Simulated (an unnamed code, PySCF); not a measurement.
Energy difference R1 + R2 → P1, each structure at its B3LYP-D3(BJ)/def2-TZVP stationary point, reached from a drawn start (curvature not checked).
R1: C3H9Al (SMILES [CH3][Al]([CH3])[CH3]), charge 0, multiplicity 1.
P1, C3H11AlO (SMILES O.[CH3][Al]([CH3])[CH3]) (charge 0, multiplicity 1):
```xyz
16

Al     0.097    -0.005    -0.166
C     -0.084     1.967    -0.107
C      1.898    -0.760    -0.422
C     -1.453    -1.060    -0.809
H      0.080     2.402    -1.099
H      0.653     2.442     0.552
H     -1.077     2.302     0.212
H      2.222    -0.664    -1.464
H      1.941    -1.826    -0.179
H      2.652    -0.255     0.188
H     -1.490    -1.068    -1.904
H     -1.407    -2.112    -0.505
H     -2.417    -0.660    -0.476
O     -0.232    -0.326     1.853
H     -1.008    -0.883     2.000
H     -0.375     0.505     2.325
```
R2: H2O (SMILES O), charge 0, multiplicity 1.

P less R. No zero-point or thermal terms. One arrangement of each flexible species, with no search for the lowest. No counterpoise correction.

The values were computed with the unnamed code (Gaussian basis) for Hartree–Fock, density functionals and correlated methods; PySCF for the D3/D4 terms. No computed number here is a measurement.

Task: One of these levels gives -65.4 kJ/mol for the reaction energy. Which?
A) B3LYP/def2-TZVPPD
B) BLYP-D4/def2-TZVPPD
C) PBE-D3(BJ)/def2-TZVPPD
D) SVWN5/def2-TZVPPD

Result: C, PBE-D3(BJ)/def2-TZVPPD. The others give -87.9 (SVWN5/def2-TZVPPD), -59.7 (BLYP-D4/def2-TZVPPD), -54.2 (B3LYP/def2-TZVPPD)

The unnamed code is a program for electronic structure.
